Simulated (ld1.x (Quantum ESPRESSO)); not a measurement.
## Cutoff test, V (Z = 23), RRKJ

V (Z = 23), norm-conserving RRKJ (Kleinman–Bylander form), made with ld1.x (Quantum ESPRESSO) 7.5 (revPBE, scalar-relativistic). Core [Ne], reference 3s2 3p6 3d3 4s2 4p0. Waves: 3p (bound): rc 1.40 bohr; 3d (bound): rc 1.65 bohr; 3s (bound): rc 1.55 bohr. Local part: the s channel. Core correction: Bessel-smoothed model core, default radius (core density twice the valence density). rho0 = 0.02.

Occupied shells without a wave of their own: 4s. They enter only through the test configuration that unscreens the potential, and ld1.x also counts them in the model core charge.

The pseudo-atom Hamiltonian at the reference potential is diagonalised in spherical Bessel functions j_l(qr) that vanish at 20 bohr, with q² up to the cutoff. All-electron valence levels (Ry): 3p -3.2376, 4p -0.1048, 3d -0.3758, 3s -5.1665, 4s -0.3422.

Problem. How do the lowest levels (Ry) of each channel move with the cutoff, and are there ghosts?

Solution.

```json
{"cutoff (Ry)": "8", "p #1": "-1.7691", "p #2": "-0.0449", "d #1": "0.0377", "d #2": "0.1104", "s #1": "-4.9893", "s #2": "-0.3298", "f #1": "0.1025", "Σ f·Δε (mRy)": "10536.5"}
{"cutoff (Ry)": "12", "p #1": "-2.3919", "p #2": "-0.0662", "d #1": "0.0339", "d #2": "0.1013", "s #1": "-5.1275", "s #2": "-0.3734", "f #1": "0.1025", "Σ f·Δε (mRy)": "6425.0"}
{"cutoff (Ry)": "18", "p #1": "-2.9009", "p #2": "-0.0877", "d #1": "0.0197", "d #2": "0.0805", "s #1": "-5.1379", "s #2": "-0.3919", "f #1": "0.1025", "Σ f·Δε (mRy)": "3270.8"}
{"cutoff (Ry)": "21", "p #1": "-3.0236", "p #2": "-0.0945", "d #1": "0.0030", "d #2": "0.0697", "s #1": "-5.1407", "s #2": "-0.3933", "f #1": "0.1025", "Σ f·Δε (mRy)": "2476.0"}
{"cutoff (Ry)": "30", "p #1": "-3.2016", "p #2": "-0.1076", "d #1": "-0.1048", "d #2": "0.0537", "s #1": "-5.1559", "s #2": "-0.3936", "f #1": "0.1025", "Σ f·Δε (mRy)": "1053.3"}
{"cutoff (Ry)": "40", "p #1": "-3.2338", "p #2": "-0.1110", "d #1": "-0.2869", "d #2": "0.0487", "s #1": "-5.1650", "s #2": "-0.3943", "f #1": "0.1025", "Σ f·Δε (mRy)": "293.9"}
{"cutoff (Ry)": "50", "p #1": "-3.2375", "p #2": "-0.1115", "d #1": "-0.3614", "d #2": "0.0477", "s #1": "-5.1655", "s #2": "-0.3948", "f #1": "0.1025", "Σ f·Δε (mRy)": "46.9"}
{"cutoff (Ry)": "60", "p #1": "-3.2375", "p #2": "-0.1115", "d #1": "-0.3744", "d #2": "0.0476", "s #1": "-5.1658", "s #2": "-0.3948", "f #1": "0.1025", "Σ f·Δε (mRy)": "6.8"}
{"cutoff (Ry)": "70", "p #1": "-3.2376", "p #2": "-0.1115", "d #1": "-0.3756", "d #2": "0.0476", "s #1": "-5.1662", "s #2": "-0.3948", "f #1": "0.1025", "Σ f·Δε (mRy)": "1.9"}
{"cutoff (Ry)": "90", "p #1": "-3.2376", "p #2": "-0.1115", "d #1": "-0.3758", "d #2": "0.0476", "s #1": "-5.1665", "s #2": "-0.3949", "f #1": "0.1025", "Σ f·Δε (mRy)": "0.5"}
{"cutoff (Ry)": "110", "p #1": "-3.2376", "p #2": "-0.1115", "d #1": "-0.3758", "d #2": "0.0476", "s #1": "-5.1665", "s #2": "-0.3949", "f #1": "0.1025", "Σ f·Δε (mRy)": "0.2"}
{"cutoff (Ry)": "400", "p #1": "-3.2377", "p #2": "-0.1115", "d #1": "-0.3758", "d #2": "0.0476", "s #1": "-5.1665", "s #2": "-0.3949", "f #1": "0.1025", "Σ f·Δε (mRy)": "0.0"}
```

Result: no extra level below or beside the all-electron valence levels (p, d, s, f tested); 10 mRy is reached at 60 Ry and 1 mRy at 90 Ry.

The potential misses its own reference levels by up to 0.7 eV. ld1.x takes every shell without a wave as core, so the model core holds the 4s electrons as well and exchange and correlation see them twice. This cancels in the reference configuration, but the file is broken for other ones, and its errors say nothing about a proper core correction. Its largest configuration-test error is -4690 meV.

The calculation behind this took 2 s of wall time on one thread (processor not recorded).
